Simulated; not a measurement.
`F[SiH2]S[SiH](F)F`. Charge 0, multiplicity 1.

Z-matrix (Å, degrees):
```
Si
S 1 2.135
F 1 1.592 2 110.4
H 1 1.476 2 106.3 3 116.8
H 1 1.477 2 110.5 3 -119.7
Si 2 2.107 1 98.8 3 91.0
F 6 1.584 2 111.1 1 72.3
F 6 1.585 2 110.7 1 -45.1
H 6 1.469 2 110.0 1 -166.9
```

What are the harmonic wavenumbers in cm⁻¹ at PBE0-D4/def2-TZVP (finite differences of forces, unscaled)? (Estimate.)

The calculation gave: 32, 49, 106, 198, 248, 286, 358, 499, 536, 616, 746, 814, 828, 868, 882, 928, 950, 960, 2265, 2280, 2305.

Is this a minimum?

Yes, all 21 modes are real.

Give the ideal-gas thermochemistry at 298.15 K and 1 bar (rigid rotor, harmonic oscillator; point group C1, symmetry number 1).

Zero-point energy 100.2 kJ/mol; H(298) − E = 124.2 kJ/mol; entropy 389.8 J/(mol·K), of which translation 171.2, rotation 120.7, vibration 98.0; G(298) − E = 7.9 kJ/mol. Modes under 100 cm⁻¹ are hindered rotations or soft bends, so the harmonic entropy is rough.

And at 400, 500, 600, 800 and 1000 K?


```
T (K)  H − E (kJ/mol)  S (J/mol/K)  G − E (kJ/mol)
  400           137.3        427.7           -33.7
  500           151.9        460.1           -78.2
  600           167.6        488.7          -125.6
  800           201.4        537.3          -228.4
 1000           237.4        577.4          -340.0
```

Wall-clock times of runs on this molecule (9 atoms): PBE0-D4/def2-TZVP relaxation, 59 s; PBE0-D4/def2-TZVP vibrational analysis, 2.4 min. They ran on 4 threads (processor not recorded). The program was a development build.
